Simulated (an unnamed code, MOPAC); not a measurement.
Si29H34(OH)2 nanodot, groups spread as far apart as possible, neutral singlet in the gas phase. 

Cartesian coordinates (Å):
```xyz
67

Si     0.0087     0.0014    -0.0599
Si    -1.3395    -1.3635     1.2953
Si    -1.3630     1.3500    -1.4109
Si     1.3592    -1.3709    -1.4077
Si     1.3549     1.3489     1.3177
Si    -2.6994    -2.7820    -0.0182
Si    -2.7483    -0.0264    -2.7328
Si    -2.7263    -0.0088     2.6396
Si    -2.6959     2.7355    -0.0441
Si    -0.0181    -2.7259    -2.7609
Si     0.0079    -2.7023     2.6929
Si    -0.0052     2.6883    -2.7982
Si    -0.0028     2.6924     2.7004
Si     2.7114    -2.7339    -0.0367
Si     2.7249    -0.0103    -2.7653
Si     2.7400    -0.0005     2.6666
Si     2.6993     2.7328    -0.0260
Si    -4.0782    -1.5157    -1.4685
Si    -4.0754     1.4818     1.4022
Si    -1.4566    -4.1194    -1.5070
Si    -1.4982    -1.4776    -4.1091
Si    -1.4904     1.4359     4.0363
Si    -1.4492     4.0733     1.4489
Si     1.4623    -4.0802     1.4469
Si     1.4916    -1.4570     4.0409
Si     1.4733     1.4368    -4.1443
Si     1.4388     4.0605    -1.5294
Si     4.0865    -1.4776     1.4127
Si     4.0598     1.4735    -1.5008
H     -3.6354     0.8493    -3.5881
H     -3.6072    -0.9093     3.4811
H     -3.5518     3.6131    -0.9288
H      0.8603    -3.5884    -3.6382
H     -0.8890    -3.5537     3.5617
H     -0.8868     3.5530    -3.6701
H      0.8842     3.5388     3.5821
H      3.5684    -3.6084    -0.9234
H      3.6124    -0.8881    -3.6178
H      3.6067     0.8959     3.5187
H     -4.7188    -2.4701    -2.4498
H     -5.1878    -0.8076    -0.7380
H     -5.1949     0.7889     0.6751
H     -4.6923     2.4448     2.3896
H     -2.4280    -4.7429    -2.4812
H     -0.7144    -5.2269    -0.8123
H     -2.4670    -2.4548    -4.7327
H     -0.7924    -0.7514    -5.2206
H     -2.4660     2.4062     4.6604
H     -0.7946     0.6997     5.1476
H     -2.4356     4.6916     2.4123
H     -0.7206     5.1903     0.7543
H      0.7409    -5.1968     0.7445
H      2.4437    -4.6976     2.4156
H      0.7921    -0.7326     5.1581
H      2.4616    -2.4358     4.6609
H      0.7684     0.7097    -5.2556
H      2.4419     2.4141    -4.7684
H      0.7003     5.1778    -0.8436
H      2.4148     4.6949    -2.4961
H      4.7112    -2.4495     2.3864
H      5.1990    -0.7745     0.6852
H      5.1826     0.7675    -0.7902
H      4.6867     2.4417    -2.4803
O     -3.5751    -3.8302     0.9961
H     -4.1050    -3.3650     1.6698
O      3.5991     3.6584     1.0835
H      4.2168     4.2896     0.6710
```
Charge 0, multiplicity 1.

All levels are single points at this geometry (PBE-D3(BJ)/def2-SVP); Pople sets use spherical d functions. Orbital energies aren't observables, and empty levels follow the basis.

```tsv
level	HOMO (eV)	LUMO (eV)	gap (eV)	dipole (D)	vertical IE, Delta-SCF (eV)
PBE-D3(BJ)/def2-SVP in the unnamed code	-5.98	-2.52	3.46	1.41	7.39
PBE0-D3(BJ)/def2-SVP in the unnamed code	-7.01	-1.90	5.11	1.53	7.94
AM1 in MOPAC	-9.56	-1.86	7.70	1.08	–
PM3 in MOPAC	-8.29	-2.74	5.55	1.20	–
PM6 in MOPAC	-8.25	-2.58	5.67	1.67	–
PM7 in MOPAC	-9.38	-0.79	8.59	1.94	–
```

The unnamed code is a program for electronic structure.
